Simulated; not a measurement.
Reactions of C$_{3}$H$_{9}$FOSn (`CC(C)[O][SnH2][F]`).

Program: an electronic-structure code. Geometries: PBE0-D4/def2-TZVP. ΔE: electronic, gas phase. CCSD(T)/CBS adds triple-zeta CCSD(T) − MP2 to the extrapolated MP2 energy (def2 sets, frozen cores). This one scheme is used for every species, atoms too. DFT in def2-TZVPP. Open shells (•) are unrestricted, without spin–orbit coupling. Spin–orbit coupling would lower the free atoms: a little for C, F, O; strongly for Sn. def2 core potentials past Kr. Bonds to Sn are less sure, by a few kJ/mol each and by 10 to 20 or more in all where they break to atoms, as the def2 sets lack core-valence functions. Each species was taken in one conformer, which may not be the lowest.

```
                                                        reaction  CCSD(T)/CBS(def2) (kJ/mol)
                    `CC(C)[O][SnH2][F]` → `CC(C)[O][Sn][F]` + H₂                         -36
`CC(C)[O][SnH2][F]` + `CC(C)C` → `CC(C)CC(C)C` + `[OH][SnH2][F]`                         -29
                `CC(C)[O][SnH2][F]` → `CC(C)[O]`• + `[F][SnH2]`•                         380
                     `CC(C)[O][SnH2][F]` → `[F][SnH3]` + acetone                         108
                 `CC(C)[O][SnH2][F]` → `[OH][SnH2][F]` + propene                          71
               `CC(C)[O][SnH2][F]` → 3 C• + F• + 9 H• + O• + Sn•                           ?
                    `CC(C)[O][SnH2][F]` → `CC[O][SnH]([CH3])[F]`                           ?
      `CC(C)[O][SnH2][F]` + `OBS` → `CC(C)OBS` + `[OH][SnH2][F]`                          -6
```

Problem. Fill in the missing values. (Estimate.)

Solution. Computed: `CC(C)[O][SnH2][F]` → 3 C• + F• + 9 H• + O• + Sn•: +5473.1 kJ/mol; `CC(C)[O][SnH2][F]` → `CC[O][SnH]([CH3])[F]`: -24.5 kJ/mol.

Largest T1 diagnostic: 0.017, for `CC(C)[O]`•.

Wall times of runs on species here (2 to 23 atoms): PBE0-D4/def2-TZVPP single point (14 runs), 0.05 to 25 s each on 2 to 4 threads, plus one NVIDIA H100 GPU for 5 of the runs; PBE0-D4/def2-TZVP vibrational analysis (9 runs), 0.15 s to 2.3 min each on 2 to 4 threads. They ran on AMD EPYC 7R13 or Intel Xeon 6975P-C (where recorded). Some hosts and some GPUs were shared, so the times are rough. The program was a development build.
